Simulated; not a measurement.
**Redistribution: BH(CH3)(OH) + B(CH3)2(OH) → B(CH3)(OH)2 + BH(CH3)2**

Gas-phase species: BH(CH3)(OH), singlet; B(CH3)2(OH), singlet; B(CH3)(OH)2 (methylboronic acid), singlet; BH(CH3)2, singlet. The partners trade H for OH; both sit on B, so the bond types are kept.

Shapes, held fixed at every level: PBE0-D4/def2-TZVP. Flexible molecules stand in one conformer, not always the lowest. Programs: an electronic-structure code. The zero-point and thermal change to 298 K, harmonic and unscaled (PBE0-D4/def2-TZVP), is -3.1 kJ/mol.

**Question.** Estimate ΔH(298 K) of this reaction.

**Answer.** The highest level, CCSD(T)/CBS estimate, gives ΔH(298 K) = +19.4 kJ/mol; the levels span +16.9 to +26.4. The column of differences is taken from that level and isn't an error. No measured value is set beside it here. The CBS estimate extrapolates MP2 from def2-TZVPP and def2-QZVPP and adds CCSD(T) − MP2 in the triple-zeta set, cores frozen.

| level | kind | ΔH(298 K) (kJ/mol) | less CCSD(T)/CBS estimate |
| --- | --- | --- | --- |
| B3LYP-D4/def2-TZVPP | global hybrid | +19.3 | -0.1 |
| PBE0-D4/def2-TZVPP | global hybrid | +19.1 | -0.3 |
| r2SCAN0-D4/def2-TZVPP | global hybrid | +16.9 | -2.5 |
| wB97M-V/def2-TZVPP | range-separated hybrid | +19.6 | +0.2 |
| MP2/def2-SVP | perturbation theory | +26.4 | +7.0 |
| MP2/def2-TZVPP | perturbation theory | +20.4 | +1.0 |
| CCSD(T)/def2-TZVPP | coupled cluster or CI | +20.4 | +1.0 |
| CCSD(T)/CBS estimate | coupled cluster or CI | +19.4 | 0.0 |

Cost: 32 timed runs behind this (inputs of 8 to 11 atoms) took 1.2 s to 3.3 min of wall time each (median 4.8 s), on 2 threads (processor not recorded), plus one NVIDIA H100 GPU for 2 of the runs. Among them: PBE0-D4/def2-TZVPP single point (4 runs), 1.2 to 3.4 s each on 2 threads; PBE0-D4/def2-TZVP vibrational analysis (4 runs), 39 s to 3.3 min each on 2 threads. This isn't a like-for-like benchmark. Some GPUs were shared with other jobs. The program was a development build.
